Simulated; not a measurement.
Reactions of `FC([SiH3])Br`.

Program: an electronic-structure code. Geometries: PBE0-D4/def2-TZVP. ΔE: electronic, gas phase. CBS: MP2 limit from def2 TZ/QZ plus the TZ coupled-cluster correction, frozen cores. This one scheme is used for every species. def2 core potentials past Kr. For Br, Sn outer-core shells are correlated without core-valence functions, which leaves a few kJ/mol of doubt a bond. Scalar relativity is left out up to krypton. One conformer a species, not always the lowest.

Order these by ΔE at CCSD(T)/CBS, lowest first. (Best estimate.)
A. `FC([SiH3])Br` + `N=C(O)[SiH3]` → `N=C([SiH3])O[SiH3]` + `FCBr`
B. `FC([SiH3])Br` + fluoromethane → `FCC([SiH3])Br` + H–F
C. `FC([SiH3])Br` + HCl → `[SiH3]Cl` + `FCBr`
D. `FC([SiH3])Br` + `C=[CH][AlH][F]` → `C=[CH][Al]([F])[SiH3]` + `FCBr`
E. `FC([SiH3])Br` + `C[O][SnH]([OH])[Cl]` → `C[O][SnH]([Cl])[O][SiH3]` + `FCBr`
F. `FC([SiH3])Br` + `CC([SiH3])BCl` → `[SiH3]C([SiH3])BCl` + `CC(F)Br`

E (-124.0 kJ/mol), C (-109.0 kJ/mol), A (-99.7 kJ/mol), B (-80.9 kJ/mol), F (-67.6 kJ/mol), D (-24.0 kJ/mol).

Largest T1 diagnostic: 0.014, for `N=C(O)[SiH3]`.

Wall-clock times of runs on species here: PBE0-D4/def2-TZVP relaxation (16 runs), 0.65 s to 3 min each. They ran on 2 to 4 threads of various AMD EPYC, Arm Neoverse and Intel Xeon processors (where recorded), plus one NVIDIA H100 GPU for 3 of the runs. Some shared hosts and GPUs; development build.
